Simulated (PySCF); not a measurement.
PySCF input file for Al(Cl)3(HOMe) (CH4AlCl3O), SMILES CO.[Cl][Al]([Cl])[Cl] (of its parts, which are bonded in the computed structure), neutral, multiplicity 1, PBE-D3(BJ)/def2-SVP. Coordinates come from a PBE-D3(BJ)/def2-SVP optimisation. The structure was generated by enumeration; whether it is a known compound was not checked.

```python
import numpy as np
from pyscf import gto, scf, dft, df
from pyscf.hessian import thermo

mol = gto.M(
    atom='''
    Al    0.04453507   -0.12807488    0.30275508
    Cl   -0.16814779    1.93058590    0.80534551
    Cl    2.01695425   -0.94146947    0.44437245
    Cl   -1.60990665   -1.37462702    0.73933022
    C    -0.64441747    0.89984825   -2.45349384
    O     0.09113523   -0.05136534   -1.64725559
    H    -0.32274380    1.93503133   -2.22688096
    H    -1.70834525    0.77479493   -2.18407040
    H    -0.50298412    0.65416162   -3.52248920
    H     1.03124343   -0.13350145   -1.91718666
    ''',
    basis='def2-SVP',
    charge=0,
    spin=0,
    max_memory=1600,
    verbose=3,
)
mf = dft.RKS(mol, xc='pbe').density_fit(auxbasis='def2-universal-jkfit')
mf.disp = 'd3bj'
mf.grids.level = 3
mf.conv_tol = 1e-11
mf.max_cycle = 100
mf.kernel()

# [left out here: the lines that compute and print the analytic Hessian (its translational invariance restored by hand, since the grid's response is missing), thermochemistry and intensities]
```

Log of the run:

```
converged SCF energy = -1737.57763574373

WARN: DFTD3 does not support analytical Hessian, using finite difference


WARN: Mole.unit (angstrom) is changed to Bohr

Mode                                 0                   1                   2
Irrep
Freq [cm^-1]                       27.6291            102.0616            122.7145
Reduced mass [au]                   3.5427              5.8942              1.1369
Force const [Dyne/A]                0.0016              0.0362              0.0101
Char temp [K]                      39.7521            146.8440            176.5589
Normal mode                   x     y     z       x     y     z       x     y     z
       0  Al                -0.03 -0.00 -0.00   -0.01  0.01  0.01   -0.01 -0.01 -0.01
       1  Cl                -0.03 -0.00 -0.02   -0.01 -0.01  0.09    0.00  0.00 -0.01
       2  Cl                -0.02  0.00 -0.04    0.01  0.03 -0.06   -0.01 -0.01 -0.01
       3  Cl                 0.01 -0.03  0.07   -0.03  0.04  0.00    0.00 -0.00  0.04
       4   C                 0.15  0.10 -0.03    0.06 -0.11 -0.09    0.00  0.01 -0.01
       5   O                -0.02 -0.02 -0.00    0.03 -0.03  0.01    0.04  0.03 -0.01
       6   H                 0.31  0.05 -0.02    0.01 -0.08 -0.14   -0.37  0.05  0.36
       7   H                 0.12  0.27 -0.07    0.04 -0.12 -0.16   -0.04 -0.38 -0.38
       8   H                 0.15  0.07 -0.02    0.13 -0.17 -0.07    0.42  0.32 -0.02
       9   H                -0.02 -0.14  0.04    0.04 -0.06  0.07    0.07  0.16  0.07
Mode                                 3                   4                   5
Irrep
Freq [cm^-1]                      127.2904            136.4236            178.8487
Reduced mass [au]                  10.8811             11.7142              9.9875
Force const [Dyne/A]                0.1039              0.1285              0.1882
Char temp [K]                     183.1426            196.2832            257.3235
Normal mode                   x     y     z       x     y     z       x     y     z
       0  Al                 0.03  0.03 -0.00   -0.04  0.04  0.01   -0.00  0.02  0.08
       1  Cl                -0.08  0.02  0.01    0.06  0.05  0.02   -0.01  0.06 -0.03
       2  Cl                -0.02 -0.10 -0.01   -0.07 -0.00  0.02    0.01 -0.02 -0.06
       3  Cl                 0.05  0.02  0.02    0.05 -0.08 -0.01   -0.01 -0.02 -0.05
       4   C                -0.01 -0.02 -0.03   -0.01 -0.03 -0.08    0.03 -0.03  0.09
       5   O                 0.06  0.07  0.01   -0.03  0.03  0.00   -0.00 -0.05  0.10
       6   H                -0.02  0.01 -0.16   -0.02 -0.01 -0.14    0.01 -0.03  0.14
       7   H                 0.01 -0.02  0.05   -0.02 -0.01 -0.12    0.02 -0.05  0.04
       8   H                -0.08 -0.12 -0.02    0.03 -0.10 -0.06    0.09  0.01  0.09
       9   H                 0.05  0.07 -0.03   -0.03 -0.02  0.02    0.00 -0.06  0.12
Mode                                 6                   7                   8
Irrep
Freq [cm^-1]                      196.6230            259.5790            364.9437
Reduced mass [au]                   4.2982              5.1539             17.8417
Force const [Dyne/A]                0.0979              0.2046              1.4000
Char temp [K]                     282.8968            373.4763            525.0727
Normal mode                   x     y     z       x     y     z       x     y     z
       0  Al                -0.04 -0.03  0.02    0.03 -0.02  0.07    0.00  0.00  0.01
       1  Cl                 0.03 -0.01 -0.04   -0.01 -0.01 -0.02    0.01 -0.09 -0.03
       2  Cl                -0.00  0.03 -0.03    0.06 -0.02  0.02   -0.07  0.03 -0.01
       3  Cl                -0.05 -0.03  0.03   -0.02  0.00 -0.01    0.07  0.05 -0.02
       4   C                -0.00 -0.01  0.00   -0.01  0.03 -0.11    0.01 -0.02  0.02
       5   O                 0.11  0.11  0.04   -0.10  0.09  0.05   -0.02  0.03  0.09
       6   H                 0.01  0.02 -0.19   -0.05  0.04 -0.15   -0.00 -0.00 -0.01
       7   H                 0.04  0.01  0.15   -0.05  0.04 -0.26   -0.00 -0.01 -0.04
       8   H                -0.14 -0.16  0.02    0.14 -0.05 -0.07    0.08 -0.06  0.04
       9   H                 0.14  0.24  0.10   -0.14 -0.08 -0.01   -0.04 -0.06  0.07
Mode                                 9                  10                  11
Irrep
Freq [cm^-1]                      439.8875            512.2511            569.6007
Reduced mass [au]                   6.3711              1.5607             21.9906
Force const [Dyne/A]                0.7264              0.2413              4.2037
Char temp [K]                     632.9001            737.0152            819.5285
Normal mode                   x     y     z       x     y     z       x     y     z
       0  Al                 0.02 -0.01  0.13    0.07  0.01  0.02    0.05 -0.15 -0.02
       1  Cl                -0.00 -0.01 -0.01    0.00 -0.00 -0.00   -0.01  0.07  0.02
       2  Cl                -0.03  0.01 -0.01   -0.04  0.02 -0.01   -0.04  0.02 -0.00
       3  Cl                 0.01  0.01 -0.01   -0.03 -0.02  0.01    0.02  0.02 -0.00
       4   C                -0.01  0.03 -0.04   -0.00 -0.00  0.01    0.00 -0.00 -0.01
       5   O                 0.02 -0.04 -0.13    0.06  0.04 -0.02   -0.01  0.01  0.02
       6   H                 0.01  0.01 -0.01   -0.07  0.01  0.04    0.02 -0.01 -0.02
       7   H                 0.00  0.04  0.02    0.00 -0.08  0.01   -0.00  0.02 -0.03
       8   H                -0.10  0.09 -0.07   -0.01  0.05 -0.00    0.03 -0.04  0.01
       9   H                 0.08  0.29 -0.01   -0.15 -0.60 -0.48   -0.00  0.07  0.04
Mode                                12                  13                  14
Irrep
Freq [cm^-1]                      603.7976           1003.2339           1057.7345
Reduced mass [au]                   4.7758              4.8677              1.1967
Force const [Dyne/A]                1.0258              2.8866              0.7889
Char temp [K]                     868.7303           1443.4302           1521.8444
Normal mode                   x     y     z       x     y     z       x     y     z
       0  Al                 0.13  0.05 -0.03   -0.00  0.00  0.00   -0.01  0.00 -0.00
       1  Cl                -0.00 -0.01 -0.00   -0.00  0.00  0.00    0.00 -0.00  0.00
       2  Cl                -0.04  0.01 -0.00    0.00 -0.00  0.00    0.00 -0.00 -0.00
       3  Cl                -0.05 -0.04  0.01   -0.00 -0.00  0.00    0.00  0.00  0.00
       4   C                 0.01 -0.00 -0.00    0.10 -0.13  0.12   -0.08  0.01  0.02
       5   O                -0.04 -0.02  0.03   -0.08  0.10 -0.09    0.05 -0.04  0.04
       6   H                 0.05 -0.01 -0.02    0.09 -0.10  0.04    0.25 -0.08 -0.06
       7   H                -0.00  0.05 -0.03    0.05 -0.01 -0.02   -0.20  0.33 -0.33
       8   H                 0.05 -0.04  0.01    0.11 -0.09  0.11    0.32 -0.13  0.11
       9   H                 0.06  0.33  0.23   -0.11  0.19 -0.19   -0.09  0.31 -0.50
Mode                                15                  16                  17
Irrep
Freq [cm^-1]                     1133.1832           1282.3857           1408.8572
Reduced mass [au]                   1.2691              1.3268              1.1097
Force const [Dyne/A]                0.9601              1.2856              1.2977
Char temp [K]                    1630.3984           1845.0675           2027.0318
Normal mode                   x     y     z       x     y     z       x     y     z
       0  Al                 0.00  0.00 -0.00    0.01 -0.00  0.00   -0.00  0.00  0.00
       1  Cl                -0.00 -0.00 -0.00   -0.00  0.00 -0.00    0.00 -0.00 -0.00
       2  Cl                 0.00 -0.00  0.00   -0.00  0.00  0.00    0.00  0.00 -0.00
       3  Cl                -0.00 -0.00 -0.00   -0.00  0.00 -0.00    0.00 -0.00  0.00
       4   C                -0.03 -0.09 -0.07   -0.09 -0.02  0.06   -0.05  0.04 -0.05
       5   O                 0.01  0.04  0.03    0.03  0.03 -0.07   -0.01  0.01 -0.02
       6   H                 0.30 -0.31  0.45    0.23 -0.07 -0.17    0.26 -0.11  0.19
       7   H                -0.03  0.29  0.12   -0.18  0.19 -0.20    0.15 -0.28  0.56
       8   H                -0.12  0.46 -0.21    0.29  0.02  0.11    0.53 -0.25  0.10
       9   H                 0.00  0.01  0.03    0.18 -0.38  0.52   -0.02  0.02 -0.03
Mode                                18                  19                  20
Irrep
Freq [cm^-1]                     1415.2170           1426.0492           2992.4363
Reduced mass [au]                   1.0521              1.0365              1.0308
Force const [Dyne/A]                1.2416              1.2419              5.4386
Char temp [K]                    2036.1822           2051.7673           4305.4495
Normal mode                   x     y     z       x     y     z       x     y     z
       0  Al                 0.00  0.00  0.00   -0.00 -0.00 -0.00    0.00 -0.00 -0.00
       1  Cl                -0.00 -0.00  0.00   -0.00  0.00 -0.00   -0.00  0.00 -0.00
       2  Cl                -0.00 -0.00  0.00    0.00  0.00 -0.00    0.00 -0.00  0.00
       3  Cl                 0.00  0.00 -0.00    0.00  0.00  0.00   -0.00 -0.00  0.00
       4   C                 0.00  0.05 -0.01   -0.02  0.03  0.03    0.01 -0.03  0.02
       5   O                 0.01  0.02 -0.02   -0.01  0.00  0.02   -0.00 -0.00  0.00
       6   H                 0.19 -0.15  0.55    0.57 -0.10 -0.28    0.20  0.61  0.14
       7   H                -0.07 -0.13 -0.35    0.01 -0.62 -0.19   -0.44 -0.06  0.11
       8   H                -0.34 -0.55  0.08   -0.18  0.29 -0.07    0.08 -0.13 -0.55
       9   H                 0.03 -0.06  0.09   -0.03  0.06 -0.06    0.01 -0.00 -0.00
Mode                                21                  22                  23
Irrep
Freq [cm^-1]                     3102.6525           3122.1658           3627.5230
Reduced mass [au]                   1.1107              1.1083              1.0671
Force const [Dyne/A]                6.2998              6.3656              8.2730
Char temp [K]                    4464.0262           4492.1015           5219.1979
Normal mode                   x     y     z       x     y     z       x     y     z
       0  Al                 0.00 -0.00  0.00    0.00 -0.00  0.00   -0.00  0.00 -0.00
       1  Cl                -0.00  0.00 -0.00   -0.00  0.00 -0.00    0.00  0.00  0.00
       2  Cl                 0.00  0.00  0.00   -0.00  0.00  0.00    0.00 -0.00 -0.00
       3  Cl                 0.00  0.00  0.00    0.00  0.00  0.00    0.00 -0.00  0.00
       4   C                -0.03 -0.07 -0.06    0.07  0.01 -0.05    0.00  0.00 -0.00
       5   O                 0.00  0.00  0.00   -0.00 -0.00  0.00    0.06 -0.01 -0.02
       6   H                 0.21  0.63  0.14   -0.04 -0.16 -0.05   -0.00  0.00 -0.00
       7   H                 0.19  0.01 -0.06   -0.78 -0.10  0.20   -0.01  0.00  0.00
       8   H                -0.09  0.14  0.60   -0.06  0.11  0.43   -0.00  0.00 -0.00
       9   H                -0.00  0.00  0.00    0.01  0.01 -0.01   -0.92  0.08  0.29
temperature 298.1500 [K]
pressure 101325.00 [Pa]
Rotational constants [GHz] 1.20638 1.13587 0.99977
Symmetry number 1
Zero-point energy (ZPE) 0.05744 [Eh]   150807.760 [J/mol]
                           tot       elec      trans        rot        vib
Entropy [J/mol/K]       415.626      0.000    172.454    124.854    118.318
Cv [J/mol/K]            120.495      0.000     12.472     12.472     95.551
Cp [J/mol/K]            128.809      0.000     20.786     12.472     95.551
Internal energy [J/mol]                      3718.434   3718.434 168080.595
Internal energy [Eh]   -1737.51078  -1737.57764
Enthalpy [J/mol]                             6197.391   3718.434 168080.595
Enthalpy [Eh]          -1737.50984
Gibbs free energy [J/mol]                  -45219.708 -33506.643 132804.025
Gibbs free energy [Eh] -1737.55704
mode   freq/cm-1   IR/(km/mol)
   1       27.63         0.881
   2      102.06         1.518
   3      122.71         1.384
   4      127.29         3.823
   5      136.42         4.430
   6      178.85        27.831
   7      196.62         4.217
   8      259.58         4.543
   9      364.94         1.841
  10      439.89       106.014
  11      512.25        77.829
  12      569.60       125.230
  13      603.80       167.883
  14     1003.23        54.898
  15     1057.73       114.773
  16     1133.18         0.283
  17     1282.39        66.271
  18     1408.86         1.373
  19     1415.22        12.282
  20     1426.05        18.960
  21     2992.44        18.712
  22     3102.65         4.216
  23     3122.17         1.594
  24     3627.52       120.524
max |gradient| / (hartree/bohr): 4.6610649317232024e-05
APT charges: [ 1.6671 -0.5663 -0.5842 -0.5516  0.3831 -0.7504  0.0258  0.0494  0.0072
  0.32  ]
```

Self-consistency was reached.
